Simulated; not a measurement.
Consider the redistribution: `[CH3][GeH2][Se]C` + `C[SiH2]OB[SiH3]` → `C[SiH2][O][GeH2][CH3]` + `C[Se]B[SiH3]`.

Calculated with an electronic-structure code (gas phase, PBE0-D4/def2-TZVP geometries, no zero-point term in ΔE). CBS: MP2 limit from def2 TZ/QZ plus the TZ coupled-cluster correction, frozen cores. Functionals use def2-TZVPP. B3LYP here is the variant with VWN-RPA as its local correlation; programs differ in this. For Ge, Se outer-core shells are correlated without core-valence functions, which leaves a few kJ/mol of doubt a bond. Scalar relativity is left out up to krypton. One conformer a species, not always the lowest.

Q: Is it downhill or uphill in electronic energy at CCSD(T)/CBS, and by how much? (Estimate.)

A: Computed: Uphill: ΔE = +38.0 kJ/mol.

Q: What do these levels give: ωB97X-V, r2SCAN, B3LYP, CCSD(T)/def2-TZVPP, HF/def2-QZVPP, HF/CBS(def2)? (Estimate.)

A: The calculation gave: ωB97X-V 43.5, r2SCAN 38.8, B3LYP 48.7, CCSD(T)/def2-TZVPP 35.8, HF/def2-QZVPP 52.0, HF/CBS(def2) 52.0 kJ/mol.

Largest T1 diagnostic among the species: 0.014.

In def2-TZVPP, CCSD(T) changes the Hartree–Fock value by −16.6 kJ/mol (the triples alone add −3.3 kJ/mol) and MP2 changes it by −17.5 kJ/mol.

Wall times of runs on species here: PBE0-D4/def2-TZVP vibrational analysis (3 runs), 2.9 to 7.1 min each. They ran on 2 to 4 threads of AMD EPYC 7R43 or Arm Neoverse V2 (where recorded). Some shared hosts; development build.
